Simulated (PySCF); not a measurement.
Isomers of C6H7NO2S, one GFN2-xTB conformer each. Single-point energies are computed at PBE0/pcSseg-1 (PySCF, gas phase, no added dispersion term), electronic only.

**Question.** Rank them by PBE0/pcSseg-1 energy, lowest first (kcal/mol).
A. `[CH3:1][S:2](=[O:3])(=[O:4])[c:5]1[cH:6][cH:7][cH:8][cH:9][n:10]1` with C1–S2–C5–C6 175°
B. `[CH3:1][S:2](=[O:3])(=[O:4])[c:5]1[cH:6][cH:7][n:8][cH:9][cH:10]1` with C1–S2–C5–C6 90°
C. `[CH3:1][S:2](=[O:3])(=[O:4])[c:5]1[cH:6][cH:7][cH:8][n:9][cH:10]1` with C1–S2–C5–C6 94°

**Answer.** A (0.0), C (0.1), B (0.6).

Neighbours under 2.5 kcal/mol apart (CS(=O)(=O)c1ccccn1 and CS(=O)(=O)c1cccnc1; CS(=O)(=O)c1cccnc1 and CS(=O)(=O)c1ccncc1) can change places with a better method, another conformer or zero-point energy. GFN2-xTB itself gives, in the same order: 0.0, 0.4, 0.4. Both levels put the same isomer lowest; measured from each level's own lowest isomer, the values differ by up to 0.3 kcal/mol (CS(=O)(=O)c1cccnc1: 0.4 against 0.1).

**Question.** Which frontier levels, dipoles and rotational constants go with these structures?

**Answer.** 
```csv
SMILES,"HOMO (eV, PBE0/pcSseg-1)",LUMO (eV),dipole (D),"A, B, C (MHz)"
CS(=O)(=O)c1ccccn1,-7.95,-1.54,4.92,"2585, 852.6, 734.1"
CS(=O)(=O)c1cccnc1,-7.92,-1.66,4.61,"2577, 826.4, 735.9"
CS(=O)(=O)c1ccncc1,-7.93,-1.84,3.77,"2609, 813.0, 727.5"
```

Time and hardware: 3 timed runs behind this (PBE0/pcSseg-1 NMR shielding; inputs of 17 atoms) took 36 to 44 s of wall time each, on one thread (processor not recorded).
